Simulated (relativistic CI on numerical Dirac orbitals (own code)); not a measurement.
Method of calculation: Dirac-Coulomb-Breit CI, orbitals from a KLI potential per configuration, model QED, unscaled Slater integrals (own radial code, finite nucleus).

Configurations in the expansion (outside the closed core [Ar] 3d10): 4s²4p⁶4d⁸, 4s²4p⁶4d⁷4f, 4s²4p⁵4d⁹, 4s²4p⁵4d⁸4f, 4s4p⁶4d⁹, 4s4p⁶4d⁸4f, 4s²4p⁶4d⁷5s, 4s²4p⁶4d⁶4f5s, 4s²4p⁶4d⁷5p, 4s²4p⁵4d⁸5s, 4s²4p⁶4d⁷5f, 4s²4p⁶4d⁶5s5p, 4p⁶4d⁹4f, 4s²4p⁶4d⁷6p, 4s4p⁶4d⁸5p, 4p⁶4d⁹5p, 4p⁶4d¹⁰, 4p⁵4d¹⁰4f, 4p⁶4d⁹5s, 4p⁵4d¹⁰5s, 4p⁵4d⁹4f5s. Double excitations out of closed p, d and f shells are left out; levels of such configurations are missing from the list, as are those of other unlisted configurations, and high levels can miss mixing partners.

At this charge energies of transitions that change n are usually good to better than 1 %, and those within a shell (Δn = 0) to a few per cent.

Outline of the computed level scheme of Db LXII. Lowest level of each configuration: 4s²4p⁶4d⁸ ³F4 at 0.000 eV; 4s²4p⁶4d⁷4f ³G°4 at 340.847 eV; 4s²4p⁵4d⁹ ³F°4 at 418.786 eV.

Some strong electric-dipole decays among the lowest 45 levels: 4s²4p⁶4d⁷4f ³G°5 → 4s²4p⁶4d⁸ ³F4 (1.1e+12 s⁻¹); 4s²4p⁶4d⁷4f ³F°3 → 4s²4p⁶4d⁸ ¹D2 (9.8e+11 s⁻¹); 4s²4p⁵4d⁹ ¹D°2 → 4s²4p⁶4d⁸ ¹D2 (8.0e+11 s⁻¹); 4s²4p⁵4d⁹ ³F°4 → 4s²4p⁶4d⁸ ³F4 (5.6e+11 s⁻¹); 4s²4p⁶4d⁷4f ³D°1 → 4s²4p⁶4d⁸ ¹S0 (4.6e+11 s⁻¹); 4s²4p⁶4d⁷4f ³D°1 → 4s²4p⁶4d⁸ ¹D2 (4.3e+11 s⁻¹); 4s²4p⁶4d⁷4f ³P°1 → 4s²4p⁶4d⁸ ¹D2 (3.6e+11 s⁻¹); 4s²4p⁶4d⁷4f ³F°4 → 4s²4p⁶4d⁸ ³F4 (2.8e+11 s⁻¹).

LS names give the leading component of a level, which can be under half, so a name can repeat, a term be missing and a line seem to break the LS rules.

Run time: the calculation behind this needed 2.1 s of wall time on one thread of Intel Xeon 6975P-C (Granite Rapids). The host was shared, so the time is rough.
